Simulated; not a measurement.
A set of 12 reactions (redistribution), with CCSD(T)/CBS values in kJ/mol:

```
                                                                                                           reaction      ΔE
                                  `C[SiH](N)[SeH]` + `Br[SiH]1[NH][AlH]1` → `[SeH][SiH]1[NH][AlH]1` + `C[SiH](N)Br`   -10.2
                                          `C=N[SiH2][AlH][SiH3]` + `C#CB(F)F` → `C#C[SiH2][AlH][SiH3]` + `C=NB(F)F`   -42.6
                                        `C[SiH2][CH2][GeH3]` + `O=C(O)[TeH]` → `C[SiH2][TeH]` + `O=C(O)[CH2][GeH3]`   -70.9
                                                      `CC([SiH3])BF` + `C[SiH](N)O` → `C[SiH](N)BF` + `CC(O)[SiH3]`   264.2
          `[CH3][Ge][O][SiH3]` + `[NH2][Mg][N]([SiH3])[SiH3]` → `[CH3][Ge][NH2]` + `[SiH3][O][Mg][N]([SiH3])[SiH3]`   -79.4
`[SiH3][SiH2][GeH2][SiH2][SiH3]` + `N[SiH2][SiH2][SiH3]` → `[SiH3][SiH2][SiH2][GeH2][SiH2][SiH3]` + `N[SiH2][SiH3]`    -2.8
  `[OH][Ge]([OH])([OH])[Cl]` + `[SH][Ge]([Cl])([Cl])[Cl]` → `[OH][Ge]([OH])([SH])[Cl]` + `[OH][Ge]([Cl])([Cl])[Cl]`     6.8
                                `[CH3][Y]([CH3])[OH]` + `O/C(F)=N/[SiH3]` → `[CH3][Y]([OH])[F]` + `C/C(O)=N\[SiH3]`  -283.2
                                                        `BB(C)OC` + `F[CH2][AlH][I]` → `BB(C)I` + `C[O][AlH][CH2]F`    55.8
                                       `O[SiH](F)NBS` + `N[SiH2][CH2][GeH3]` → `N[SiH2]CBS` + `O[SiH](F)[NH][GeH3]`    68.0
                                                        `COB(C)[SeH]` + `N[SiH]1BO1` → `COB(C)N` + `[SeH][SiH]1BO1`   -34.2
                                                      `C[BH][GeH2][Cl]` + `CB(O)O` → `C[BH][GeH2][CH3]` + `OB(O)Cl`     7.1
```

Computed with an electronic-structure code on PBE0-D4/def2-TZVP structures; ΔE is electronic, products minus reactants. CCSD(T)/CBS adds triple-zeta CCSD(T) − MP2 to the extrapolated MP2 energy (def2 sets, frozen cores). This one scheme is used for every species. Double bonds are as drawn, so ΔE can hold a change between cis and trans. Functionals use def2-TZVPP. B3LYP here is the variant with VWN-RPA as its local correlation; programs differ in this. def2 core potentials past Kr. For Br, Ge, I, Mg, Se, Te, Y outer-core shells are correlated without core-valence functions, which leaves a few kJ/mol of doubt a bond. Scalar relativity is left out up to krypton. One conformer a species, not always the lowest. Close contacts that the SMILES don't draw, and that count in the energies: I···B 2.66 Å in `BB(C)I`.

(1) Give the mean, mean absolute and largest difference (level minus CCSD(T)/CBS, kJ/mol) for: PBE-D4, PBE0-D4, B3LYP-D4, ωB97M-V, B2PLYP, PBE, r2SCAN, PBE0, B3LYP, HF/def2-TZVPP, SCS-MP2/def2-TZVPP, CCSD/def2-TZVPP, HF/def2-QZVPP, MP2/CBS(def2). (Best estimate.)

The largest T1 diagnostic in the set is 0.015, for `O=C(O)[TeH]` (customary mark 0.02).

CCSD(T)/CBS is a level of theory with its own doubt, and the functionals carry their triple-zeta basis error, so these figures describe this set and don't rank the functionals.

Answers

(1) The program gave:
```tsv
level	mean	mean absolute	largest
PBE-D4	-2.5	8.2	-20.7
PBE0-D4	-1.5	5.2	-16.7
B3LYP-D4	0.8	3.9	9.2
ωB97M-V	1.1	3.6	10.5
B2PLYP	1.7	2.8	6.2
PBE	-1.8	8.5	-22.2
r2SCAN	-1.0	5.6	-21.7
PBE0	-0.9	6.1	15.6
B3LYP	1.9	5.4	-11.4
HF/def2-TZVPP	6.6	11.4	36.5
SCS-MP2/def2-TZVPP	2.2	2.7	6.9
CCSD/def2-TZVPP	2.4	3.2	11.3
HF/def2-QZVPP	6.3	10.8	36.8
MP2/CBS(def2)	-0.3	3.5	15.3
```

Wall times of runs on species here (6 to 20 atoms): PBE-D4/def2-TZVPP single point (48 runs), 1 to 8.5 s each on 2 to 4 threads, plus one NVIDIA H100 GPU for 4 of the runs; B3LYP-D4/def2-TZVPP single point (48 runs), 1.4 to 26 s each on 2 to 4 threads, plus one NVIDIA H100 GPU for 4 of the runs; wB97M-V/def2-TZVPP single point (48 runs), 3 to 42 s each on 2 to 4 threads, plus one NVIDIA H100 GPU for 4 of the runs; CCSD(T)/def2-QZVPP single point (3 runs), 10 to 20 s each on one NVIDIA H100 GPU, with 2 threads; PBE0-D4/def2-TZVP relaxation (48 runs), 9 s to 4 min each on 2 to 4 threads, plus one NVIDIA H100 GPU for 8 of the runs; PBE0-D4/def2-TZVP vibrational analysis (29 runs), 31 s to 7.9 min each on 2 to 4 threads, plus one NVIDIA H100 GPU for 3 of the runs. They ran on various AMD EPYC, Arm Neoverse and Intel Xeon processors (where recorded). Some hosts and some GPUs were shared, so the times are rough. The program was a development build.
